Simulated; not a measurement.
Values are calculated unless marked as measured or tabulated.
All-electron atom: neutral dubnium in [Rn] 5f14 6d2.5 7s2 7p0.5 (fractional occupations, a model configuration). Level of theory: scalar-relativistic Kohn-Sham, PBEsol, spin-polarised, spherical densities, point nucleus; open shells are filled with parallel spins first (spin-orbit coupling, left out, can overturn this in heavy ions) (a radial shooting solver on a logarithmic mesh with Libxc functionals).

X-ray form factor f0, the Fourier transform of the density (f0(0) = 105):

sin(theta)/lambda (1/angstrom)  f0 (electrons)
0.05                                   103.399
0.1                                     99.563
0.15                                    94.869
0.2                                     89.992
0.25                                    85.149
0.3                                     80.429
0.4                                     71.655
0.5                                     64.095
0.6                                     57.797
0.8                                     48.209
1                                       41.332
1.25                                    34.985
1.5                                     29.995
2                                       22.150

The calculation behind this took 0.57 s (wall time) on one thread (processor not recorded).
